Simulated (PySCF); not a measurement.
N$_{2}$O, triplet, geometry from GFN2-xTB (a higher spin typed on purpose: for a closed-shell molecule this is an excited state); DF-WB97X/cc-pVDZ run with PySCF.

Here is a job for PySCF.
```python
from pyscf import gto, scf, dft

mol = gto.M(
    atom='''
N    -1.11207951    0.18770142   -0.08796653
N    -0.06669695   -0.37241031    0.09662560
O     1.03142941    0.16162027   -0.00757669
''',
    basis='cc-pvdz',
    spin=2,
    verbose=4,
)

mf = dft.UKS(mol)
mf.xc = 'wb97x'
mf = mf.density_fit(auxbasis='def2-universal-jkfit')
mf.kernel()
```

Task: Predict the main parts of the log of this PySCF run.

Result: 
```
PySCF version 2.14.0

[INPUT] verbose = 4
[INPUT] num. atoms = 3
[INPUT] num. electrons = 22
[INPUT] charge = 0
[INPUT] spin (= nelec alpha-beta = 2S) = 2
[INPUT] symmetry False subgroup None
[INPUT] Mole.unit = angstrom
[INPUT] Symbol           X                Y                Z      unit          X                Y                Z       unit  Magmom
[INPUT]  1 N     -1.112079510000   0.187701420000  -0.087966530000 AA   -2.101525702641   0.354704276992  -0.166232649828 Bohr   0.0
[INPUT]  2 N     -0.066696950000  -0.372410310000   0.096625600000 AA   -0.126038968844  -0.703753491864   0.182595920622 Bohr   0.0
[INPUT]  3 O      1.031429410000   0.161620270000  -0.007576690000 AA    1.949119101722   0.305418046478  -0.014317869031 Bohr   0.0

nuclear repulsion = 59.5980745595263
number of shells = 15
number of NR pGTOs = 78
number of NR cGTOs = 42
basis = cc-pvdz
ecp = {}

******** <class 'pyscf.df.df_jk.DFUKS'> ********
method = DFUKS
initial guess = minao
damping factor = 0
level_shift factor = 0
DIIS = <class 'pyscf.scf.diis.CDIIS'>
diis_start_cycle = 1
diis_space = 8
diis_damp = 0
SCF conv_tol = 1e-09
SCF conv_tol_grad = None
SCF max_cycles = 50
direct_scf = False
number electrons alpha = 12  beta = 10
XC library pyscf.dft.libxc version 7.1.2
    S. Lehtola, C. Steigemann, M. J. T. Oliveira, and M. A. L. Marques,  SoftwareX 7, 1–5 (2018)
XC functionals = wb97x
    J.-D. Chai and M. Head-Gordon,  J. Chem. Phys. 128, 084106 (2008)
radial grids:
    Treutler-Ahlrichs [JCP 102, 346 (1995); DOI:10.1063/1.469408] (M4) radial grids

becke partition: Becke, JCP 88, 2547 (1988); DOI:10.1063/1.454033
pruning grids: <function nwchem_prune>
grids dens level: 3
symmetrized grids: False
atomic radii adjust function: <function treutler_atomic_radii_adjust>
small_rho_cutoff = 0
Set gradient conv threshold to 3.16228e-05
tot grids = 41888
******** <class 'pyscf.df.df.DF'> ********
auxbasis = def2-universal-jkfit
Create RSH-DF object <pyscf.df.df.DF object> for omega=0.3
******** <class 'pyscf.df.df.DF'> ********
auxbasis = auxmol.basis = def2-universal-jkfit
init E= -184.91676571444

cycle= 1 E= -184.405222814599  delta_E= 0.512  |g|= 0.505  |ddm|= 1.62
cycle= 2 E= -184.344926951273  delta_E= 0.0603  |g|= 0.69  |ddm|= 0.683
cycle= 3 E= -184.513217544383  delta_E= -0.168  |g|= 0.0703  |ddm|= 0.393
cycle= 4 E= -184.515467321881  delta_E= -0.00225  |g|= 0.0529  |ddm|= 0.08
cycle= 5 E= -184.517152184087  delta_E= -0.00168  |g|= 0.0191  |ddm|= 0.0496
cycle= 6 E= -184.517711168103  delta_E= -0.000559  |g|= 0.0075  |ddm|= 0.0332
cycle= 7 E= -184.517897094795  delta_E= -0.000186  |g|= 0.00265  |ddm|= 0.0266
cycle= 8 E= -184.517917719731  delta_E= -2.06e-05  |g|= 0.000896  |ddm|= 0.00943
cycle= 9 E= -184.517919990031  delta_E= -2.27e-06  |g|= 0.000347  |ddm|= 0.00296
cycle= 10 E= -184.51792044899  delta_E= -4.59e-07  |g|= 0.000174  |ddm|= 0.00129
cycle= 11 E= -184.517920587567  delta_E= -1.39e-07  |g|= 9.92e-05  |ddm|= 0.000721
cycle= 12 E= -184.517920635164  delta_E= -4.76e-08  |g|= 6.92e-05  |ddm|= 0.000434
cycle= 13 E= -184.517920655237  delta_E= -2.01e-08  |g|= 2.65e-05  |ddm|= 0.000351
cycle= 14 E= -184.517920658059  delta_E= -2.82e-09  |g|= 8.6e-06  |ddm|= 0.000138
cycle= 15 E= -184.517920658332  delta_E= -2.74e-10  |g|= 3.16e-06  |ddm|= 4.42e-05
Extra cycle  E= -184.517920658343  delta_E= -1.11e-11  |g|= 2.53e-06  |ddm|= 4.75e-06
converged SCF energy = -184.517920658343  <S^2> = 2.0067238  2S+1 = 3.0044792
```
